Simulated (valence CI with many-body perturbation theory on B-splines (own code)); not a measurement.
Values are calculated unless marked as measured or tabulated.
# Sensitivity of CI+MBPT for Db74+

Level of theory: valence CI with perturbative core correlation (CI+MBPT): three valence electrons over a frozen Dirac-Fock core [Ar] 3d10, a basis of 6 s, 6 p, 5 d, 3 f, 1 g functions for each j, with the one-electron correlation potential Σ1, the two-electron term Σ2, the three-electron term Σ3, Breit, model QED; selected CI, second order for the rest, scaled by the run's own slope (own B-spline code, finite nucleus).

The last digits are not significant, and no measured levels were compared; by estimate large intervals hold to a few tenths of a per cent, small ones and those within an open d or f shell to about a per cent.

The reference run has the lowest level (4s^2 4p1/2) J=1/2 and an ionisation energy of 6385.78 eV. Its largest variational space holds 3112 state functions.

Levels are named by their leading jj configuration (3d3/2^4 stands for four electrons in 3d with j = 3/2), which in mixed levels can hold well under half, so a name can repeat and another be missing. Letters in brackets count levels of one name in rising energy.

Changed runs:
A. correlating orbitals by l 3 3 3 2 1 → 1 6 2 3 3; averaging of valence orbitals over low configurations on → off
B. highest l with Σ1, explicit Σ2 and valence Breit (higher l get mean screening factors) 3 → 0
C. highest l in the core sums 6 → 3
D. correlating orbitals by l 3 3 3 2 1 → 0 0 0 0 0 (bad on purpose)

Excitation energies of the reference run in cm⁻¹, and shifts in cm⁻¹:

```csv
Level,Reference,A,B,C,D
(4s 4p1/2^2) J=1/2,1528480,-623,-12030,-87,-197
(4s^2 4p3/2) J=3/2,5326880,+40,-4577,+1449,-509
(4s 4p1/2 4p3/2) J=3/2 [a],6659870,-551,-21180,+1178,-1373
(4s 4p1/2 4p3/2) J=5/2,6779220,-589,-15572,+1351,-916
(4s 4p1/2 4p3/2) J=3/2 [b],6927290,-521,-11852,+1271,-538
(4s 4p1/2 4p3/2) J=1/2,6951180,-539,-9703,+1120,-497
(4s^2 4d3/2) J=3/2,7585400,+105,+6061,+702,+277
(4p1/2^2 4p3/2) J=3/2,8446960,-1159,+6745,+1050,-1095
(4s^2 4d5/2) J=5/2,8574270,+117,+3107,+1485,+29
(4s 4p1/2 4d3/2) J=3/2 [a],8802120,-406,-17412,+682,-1299
(4s 4p1/2 4d3/2) J=5/2,8918020,-422,-13118,+869,-748
(4s 4p1/2 4d3/2) J=1/2,9090690,-440,-7254,+543,-37
Ionisation energy (eV),6385.78,+0.031,+5.95,+0.74,-0.31
```

Time and hardware: 5 timed runs behind this needed 11 to 26 s of wall time each (median 19 s), on one thread of AMD EPYC 7R43 (Zen 3). The hosts were shared, so the times are rough.
